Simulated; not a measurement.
Values are calculated unless marked as measured or tabulated.
Sn3+, 47 electrons, occupied as [Kr] 4d10 5s1.

Code: a radial shooting solver on a logarithmic mesh with Libxc functionals. Model: scalar-relativistic Kohn-Sham, revPBE, spin-unpolarised, spherical densities, finite nucleus; Fermi nuclear charge, rms radius 4.6519 fm.

Energy parts (eV):
total: -168040.795
kinetic: 175441.489
electron-nucleus: -404956.817
Hartree: 65944.138
exchange-correlation: -4469.605

Orbitals (lengths in bohr, moments of r in powers of bohr; r(max) is where P^2 peaks):
orbital  occ.  eigenvalue (eV)   r(max)
1s          2        -29043.45  0.01877
2s          2        -4409.708   0.1061
2p          6        -3961.438  0.08495
3s          2        -874.8632   0.3075
3p          6        -728.3673   0.3009
3d         10        -502.9514   0.2511
4s          2        -163.3923   0.7457
4p          6        -119.1428   0.7886
4d         10         -55.0066   0.8857
5s          1         -35.7537    1.892
5p          0         -26.6159    2.205
5d          0         -15.5122    3.176

The highest occupied level is 5s at -35.754 eV. Summed over all electrons, <r^2> = 28.05 bohr^2, which gives a Langevin (diamagnetic) susceptibility term of -22.2 x 10^-6 cm^3/mol. For comparison, the ionisation energy in NIST's Atomic Spectra Database is 40.74 eV (measured). In exact Kohn-Sham theory the highest level is minus the ionisation energy, but local and semilocal functionals leave it too shallow, through self-interaction and a potential that decays too fast; potentials with the right tail come closer.

Beside tabulated values, note that spin-unpolarised runs miss the spin-polarisation part of the exchange energy of open shells.

The run behind this needed 0.1 s of wall time on one thread (processor not recorded).
